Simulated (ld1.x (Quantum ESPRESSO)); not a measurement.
## Transferability test, TM potential for lutetium (Lu)

```json
{
 "Element": "Lu",
 "Generator": "ld1.x (Quantum ESPRESSO) 7.5",
 "Type": "norm-conserving Troullier–Martins (Kleinman–Bylander form)",
 "Functional": "LDA (PZ)",
 "Relativity": "scalar-relativistic",
 "Frozen core": "[Kr] 4d10",
 "Valence charge": "25",
 "Reference configuration": "4f14 5s2 5p6 5d2 6s1 6p0",
 "Partial waves": "5s (bound): rc 1.15 bohr; 5p (bound): rc 2.15 bohr; 5d (bound): rc 1.95 bohr; 4f (bound): rc 1.05 bohr",
 "Local potential": "all-electron potential smoothed inside 1.65 bohr (lloc = -1)",
 "Core correction": "Bessel-smoothed model core inside 0.90 bohr"
}
```

Occupied shells without a wave of their own: 6s. They enter only through the test configuration that unscreens the potential, and ld1.x also counts them in the model core charge.

Energies are relative to the spin-unpolarised reference configuration 4f14 5s2 5p6 5d2 6s1 6p0; without spin polarisation the order of configurations can differ from experiment. Spin-polarised rows fill each open shell by Hund’s rule, majority spin first. Not all tests gave a result: 1 of 9 tests not solved or not reliable.

ld1.x takes every shell without a wave as core, so the model core holds the 6s electrons as well and exchange and correlation see them twice. This cancels in the reference configuration, but the file is broken for other ones, and its errors say nothing about a proper core correction.

| valence configuration | charge | ΔE all-electron (eV) | error AE − PS (meV) |
| --- | --- | --- | --- |
| 4f14 5s2 5p6 5d1 6s2 6p0 | 0 | -3.003 | -65 |
| 4f14 5s2 5p6 5d1 6s1 6p0 | +1 | 4.578 | -53 |
| 4f14 5s2 5p6 5d1 6s0 6p0 | +2 | 18.150 | -239 |
| 4f14 5s2 5p6 5d2 6s0 6p0 | +1 | 7.117 | -32 |
| 4f14 5s2 5p6 5d1.5 6s1.5 6p0 | 0 | -1.528 | -29 |
| 4f14 5s2 5p6 5d0 6s2 6p0 | +1 | 2.486 | -121 |
| 4f13 5s2 5p6 5d2 6s2 6p0 | 0 | 7.935 | -219 |
| 4f14 5s2 5p6 5d1 6s2 6p0 (spin-polarised) | 0 | -3.104 | -72 |

Cost: the run behind this needed 2.8 s on one thread (processor not recorded).
